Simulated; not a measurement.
All-electron atom: Cm II in [Hg] 5f7 6p5 7s2 7p1 (not the ground configuration). All-electron calculation, scalar-relativistic Kohn-Sham, B86b exchange with PBE correlation, spin-polarised, spherical densities, finite nucleus; open shells are filled with parallel spins first (spin-orbit coupling, left out, can overturn this in heavy ions); Fermi nuclear charge, rms radius 5.8153 fm. Program: a radial shooting solver on a logarithmic mesh with Libxc functionals.

Normalised radial functions P(r) = r R(r), r in bohr:

r          6s down    5f up    7s up
0.0008551   0.0710   0.0000   0.0273
0.001003    0.0782   0.0000   0.0300
0.001178    0.0858   0.0000   0.0330
0.001382    0.0937   0.0000   0.0360
0.001622    0.1019   0.0000   0.0392
0.001918    0.1106   0.0000   0.0425
0.002251    0.1186   0.0000   0.0456
0.002642    0.1262   0.0000   0.0485
0.0031      0.1327   0.0000   0.0510
0.003638    0.1377   0.0000   0.0529
0.004304    0.1406   0.0000   0.0540
0.00505     0.1403   0.0000   0.0539
0.005927    0.1359   0.0000   0.0522
0.006955    0.1264   0.0000   0.0486
0.008228    0.1100   0.0001   0.0422
0.009655    0.0870   0.0002   0.0334
0.01133     0.0564   0.0003   0.0217
0.0133      0.0182   0.0005   0.0070
0.0156     -0.0268   0.0008  -0.0103
0.01846    -0.0786   0.0015  -0.0302
0.02166    -0.1282   0.0026  -0.0493
0.02542    -0.1717   0.0045  -0.0660
0.02983    -0.2013   0.0076  -0.0773
0.035      -0.2081   0.0127  -0.0799
0.04141    -0.1817   0.0213  -0.0698
0.04859    -0.1199   0.0342  -0.0459
0.05702    -0.0245   0.0538  -0.0093
0.06692     0.0917   0.0823   0.0354
0.07853     0.2043   0.1223   0.0786
0.0929      0.2822   0.1786   0.1084
0.109       0.2826   0.2457   0.1083
0.1279      0.1908   0.3228   0.0727
0.1501      0.0162   0.4016   0.0053
0.1762     -0.1936   0.4687  -0.0753
0.2084     -0.3657   0.5064  -0.1408
0.2446     -0.3987   0.4900  -0.1519
0.287      -0.2598   0.4057  -0.0963
0.3368      0.0219   0.2467   0.0136
0.3952      0.3418   0.0213   0.1359
0.4675      0.5625  -0.2605   0.2152
0.5487      0.5438  -0.5330   0.1973
0.6439      0.2756  -0.7667   0.0809
0.7556     -0.1595  -0.9257  -0.0944
0.8867     -0.6105  -0.9918  -0.2575
1.049      -0.9436  -0.9649  -0.3384
1.231      -1.0497  -0.8672  -0.2882
1.444      -0.9610  -0.7255  -0.1195
1.695      -0.7485  -0.5657   0.1215
2.005      -0.4891  -0.4033   0.3785
2.353      -0.2790  -0.2709   0.5627
2.761      -0.1355  -0.1686   0.6513
3.24       -0.0553  -0.0968   0.6392
3.803      -0.0185  -0.0506   0.5436
4.498      -0.0046  -0.0225   0.3914
5.279      -0.0009  -0.0090   0.2440
6.195      -0.0001  -0.0030   0.1293
7.27       0.0000  -0.0008   0.0575
8.531      0.0000  -0.0002   0.0209
10.09      0.0000  0.0000   0.0056
11.84      0.0000  0.0000   0.0012
13.9       0.0000  0.0000   0.0002

6s down: eigenvalue -66.143 eV, 5 radial nodes at r = 0.0142, 0.0591, 0.152, 0.333, 0.715 bohr, <r> = 1.34 bohr, 90 % of the charge inside 1.91 bohr. 5f up: eigenvalue -21.811 eV, 1 radial node at r = 0.401 bohr, <r> = 1.18 bohr, 90 % of the charge inside 1.85 bohr. 7s up: eigenvalue -13.109 eV, 6 radial nodes at r = 0.0142, 0.0590, 0.152, 0.331, 0.695, 1.57 bohr, <r> = 3.26 bohr, 90 % of the charge inside 4.64 bohr.

The run behind this took 0.45 s of wall time on one thread (processor not recorded).
